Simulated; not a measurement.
Reactions of C4H6F2 (`CCC(F)=CF`).

Gas-phase electronic energies from the program, PBE0-D4/def2-TZVP geometries. CBS: MP2 limit from def2 TZ/QZ plus the TZ coupled-cluster correction, frozen cores. This one scheme is used for every species. Double bonds are as drawn, so ΔE can hold a change between cis and trans. DFT in def2-TZVPP. B3LYP here is the variant with VWN-RPA as its local correlation; programs differ in this. For Br outer-core shells are correlated without core-valence functions, which leaves a few kJ/mol of doubt a bond. Scalar relativity is left out up to krypton. One conformer a species, not always the lowest.

| reaction | B3LYP-D4 (kJ/mol) | ωB97M-V (kJ/mol) | HF/CBS(def2) (kJ/mol) | CCSD(T)/CBS(def2) (kJ/mol) |
| --- | --- | --- | --- | --- |
| `CC/C(F)=C\F` + `C[SiH3]` → `C[SiH2]/C(F)=C\F` + `CC` | -18 | -16 | -12 | -16 |
| `CC/C(F)=C\F` + `NC(N)=S` → `CNC(N)=S` + `C/C(F)=C\F` | 18 | 22 | 21 | 23 |
| `CC/C(F)=C\F` + `O[SiH](Br)O[SiH3]` → `CO[SiH](Br)O[SiH3]` + `C/C(F)=C\F` | 45 | 52 | 42 | 54 |
| `CC/C(F)=C\F` + `CCCCCCCCO` → `CCCCCCCCCCO` + `F/C=C/F` | 33 | 31 | 42 | 29 |
| `CC/C(F)=C\F` + HBr → `F/C=C(\F)Br` + `CC` | 47 | 52 | 59 | 52 |
| `CC/C(F)=C\F` + `C#CCC` → `C#CCCCC` + `F/C=C/F` | 28 | 27 | 28 | 25 |

Largest T1 diagnostic: 0.016, for `NC(N)=S`.

Wall-clock times of runs on species here: PBE0-D4/def2-TZVP vibrational analysis (10 runs), 3.5 s to 3 min each. They ran on 2 to 4 threads of various AMD EPYC, Arm Neoverse and Intel Xeon processors (where recorded), plus one NVIDIA H100 GPU for one of the runs. Some shared hosts and GPUs; development build.
